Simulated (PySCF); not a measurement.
Isomers of CH8Si3. All species are isolated molecules in the gas phase. One relaxed conformer stands for each flexible species; it need not be the lowest. Strings in code marks are SMILES.

All values below come from PBE0-D3(BJ)/def2-TZVP (PySCF). All candidates: neutral, multiplicity 1. Delta-SCF ions had no search for a lower state. Excitations are Tamm–Dancoff values on a coarser integration grid. The basis has no diffuse functions, so Rydberg states are missing or too high.

| Quantity | Value |
|---|---|
| brightest of the four lowest singlets (TDA) | 4.21 eV |
| LUMO | -1.66 eV |
| vertical ionisation energy (Delta-SCF) | 7.45 eV |

**Question.** Say which member has these values.
(A) `C[SiH2][SiH]=[SiH2]` (C–Si–Si–Si torsion 105°)
(B) `C/[SiH]=[SiH]\[SiH3]`
(C) `[SiH3]/C=[SiH]\[SiH3]`
(D) `C1[SiH2][SiH2][SiH2]1`

**Answer.** B, `C/[SiH]=[SiH]\[SiH3]`. The others give `C[SiH2][SiH]=[SiH2]` (C–Si–Si–Si torsion 105°): 4.18 eV, -1.88 eV, 7.64 eV; `[SiH3]/C=[SiH]\[SiH3]`: 4.76 eV, -1.98 eV, 8.53 eV; `C1[SiH2][SiH2][SiH2]1`: 5.65 eV, -0.84 eV, 8.97 eV
